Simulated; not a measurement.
Fr2+, 85 electrons, occupied as [Hg] 6p4 7s1 (not the ground configuration).

Calculated with a radial shooting solver on a logarithmic mesh with Libxc functionals: Dirac Kohn-Sham, PBE, spin-unpolarised, spherical densities, finite nucleus; open shells fill j = l - 1/2 first; Fermi nuclear charge, rms radius 5.6951 fm.

Energy parts (eV):
part                       energy
total                  -661698.57
kinetic                 787745.97
electron-nucleus      -1686882.24
Hartree                 249197.59
exchange-correlation    -11759.90

Orbitals (lengths in bohr, moments of r in powers of bohr; <r^-3> diverges for s and p1/2):
orbital  occ.  eigenvalue (eV)  <r^-3>
1s1/2       2        -101121.0       -
2s1/2       2        -18498.39       -
2p1/2       2        -17817.00       -
2p3/2       4        -14908.23   28870
3s1/2       2        -4577.372       -
3p1/2       2        -4265.473       -
3p3/2       4        -3605.472    6991
3d3/2       4        -3096.985    1236
3d5/2       6        -2959.429   980.7
4s1/2       2        -1122.364       -
4p1/2       2        -983.8446       -
4p3/2       4        -816.8849    1782
4d3/2       4        -592.2159   291.0
4d5/2       6        -561.1446   225.1
4f5/2       6        -267.4702   52.92
4f7/2       8        -259.8497   49.85
5s1/2       2        -240.5568       -
5p1/2       2        -189.6269       -
5p3/2       4        -153.8432   379.0
5d3/2       4         -80.1323   47.66
5d5/2       6         -75.1429   36.27
6s1/2       2         -46.8758       -
6p1/2       2         -33.4649       -
6p3/2       2         -28.1374   55.40
6d3/2       0         -13.2796   4.177
6d5/2       0         -12.8442   3.190
7s1/2       1         -13.6743       -
7p1/2       0         -10.4484       -
7p3/2       0          -9.4604   10.77

The highest occupied level is 7s1/2 at -13.674 eV. The electron density at the nucleus is 4.087e+06 e/bohr^3. The density falls to 0.001 e/bohr^3 at r = 4.68 bohr. Summed over all electrons, <r^2> = 67.52 bohr^2, which gives a Langevin (diamagnetic) susceptibility term of -53.5 x 10^-6 cm^3/mol.

Cost: the run behind this took 0.18 s of wall time on one thread (processor not recorded).
